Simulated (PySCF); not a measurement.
How methods differ on the ionisation energy of Es⁷⁰⁺

Es⁷⁰⁺ [Ar] 3d10 4s1 (2S) → Es⁷¹⁺ [Ar] 3d10 (1S), as a difference of total energies. Calculation: PySCF 2.14, in an uncontracted even-tempered set (17 s from 12 bohr⁻², ratio 2.5; 14 p from 16 bohr⁻², ratio 2.5; 7 d from 29 bohr⁻², ratio 2.5; 4 f from 71 bohr⁻², ratio 2.7; 4 g from 110 bohr⁻², ratio 2.7); scalar relativity by spin-free X2C-1e. Correlated levels: outer shells: [Ne] frozen; virtual orbitals above 40 to 60 times the deepest correlated orbital energy dropped. The calculations carry no spin-orbit coupling.

```tsv
method	ionisation energy (eV)
UHF	5682.4
LDA	5693.4
PBE	5696.1
PBE0	5692.9
r2SCAN	5686.6
BP86	5694.5
BLYP	5696.1
MP2 (outer shells)	5684.1
SCS-MP2 (outer shells)	5683.7
```

Breit and QED terms and the two-electron picture change are absent.

For comparison: 5690 ± 60 eV (theoretical estimate listed by NIST; NIST Atomic Spectra Database, ionization energies).
